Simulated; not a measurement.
Consider the redistribution: `[NH2][AlH][SiH2][SiH2]Cl` + `BSC=C` → `B[S][AlH][NH2]` + `C=C[SiH2][SiH2]Cl`.

Computed with an electronic-structure code on PBE0-D4/def2-TZVP structures; ΔE is electronic, products minus reactants. CBS: MP2 limit from def2 TZ/QZ plus the TZ coupled-cluster correction, frozen cores. DFT in def2-TZVPP. One conformer a species, not always the lowest.

CCSD(T)/CBS gives -110.6 kJ/mol.

Q: Another level gave -84.6 kJ/mol. Which?
A. SCS-MP2/def2-TZVPP
B. PBE-D4/def2-TZVPP
C. PBE0-D4/def2-TZVPP
D. CCSD/def2-TZVPP

A: B. PBE-D4 -84.6, CCSD/def2-TZVPP -112.6, SCS-MP2/def2-TZVPP -117.0, PBE0-D4 -94.8 kJ/mol.

Largest T1 diagnostic among the species: 0.014.

In def2-TZVPP, CCSD(T) changes the Hartree–Fock value by +21.3 kJ/mol (the triples alone add +3.8 kJ/mol) and MP2 changes it by +13.6 kJ/mol. From PBE to PBE0 (25 % exact exchange), in def2-TZVPP and without D4, ΔE moves by −10.2 kJ/mol.

CCSD(T)/CBS has its own doubt, a few kJ/mol and more with outer-core shells, so smaller differences from it don't rank the levels.

Wall-clock times of runs on species here (9 to 12 atoms): PBE-D4/def2-TZVPP single point (4 runs), 2.3 to 3.7 s each; CCSD(T)/def2-TZVPP single point (4 runs), 49 s to 4.3 min each. They ran on 2 to 4 threads of various AMD EPYC and Arm Neoverse processors. The hosts were shared, so the times are rough. The program was a development build.
